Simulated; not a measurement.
A made-up structure of CH₂OSSi, closed shell:

O1  (1.380, 0.941, 0.018)
C2  (0.120, 0.207, 0.372)
Si3  (-0.926, -0.881, -0.758)
S4  (-1.989, -2.187, -1.917)
H5  (1.717, 1.529, 0.784)
H6  (-0.301, 0.391, 1.501)
(Å)

It is relaxed with PBE-D4/def2-SVP and then PBE0-D4/def2-TZVP. Atoms count as bonded within 1.22 times the sum of their covalent radii (H–H: 0.88 Å). The end point is not checked to be a true minimum.

(1) Does its bonding change? (Judge from chemistry; the calculation decides.)

Answers

(1) Computed: No: no bond forms or breaks.

Where it ends: The first stage lowers the energy by 1.31 eV in 10 steps. It ends as CH₂OSSi ([OH][CH][Si][S]):
```json
{"atom": "O1", "x (Å)": "1.3107", "y (Å)": "0.7267", "z (Å)": "0.0600"}
{"atom": "C2", "x (Å)": "0.2004", "y (Å)": "0.0508", "z (Å)": "0.3856"}
{"atom": "Si3", "x (Å)": "-1.0610", "y (Å)": "-0.4522", "z (Å)": "-0.8084"}
{"atom": "S4", "x (Å)": "-1.6794", "y (Å)": "-2.0905", "z (Å)": "-1.6573"}
{"atom": "H5", "x (Å)": "1.4642", "y (Å)": "1.4648", "z (Å)": "0.6599"}
{"atom": "H6", "x (Å)": "-0.2349", "y (Å)": "0.3004", "z (Å)": "1.3603"}
```

Labels in which every atom is bracketed show which atoms are joined, not bond orders.

For scale, one of the runs: PBE0-D4/def2-TZVP relaxation, 148 basis functions, launched by `dft run in.yaml --threads 2 --pin off --events-out ev --progress --plain --max-ram 4352MiB`. Hardware: 2 CPU threads of an Arm Neoverse V2, shared host. Wall time about 28 s.
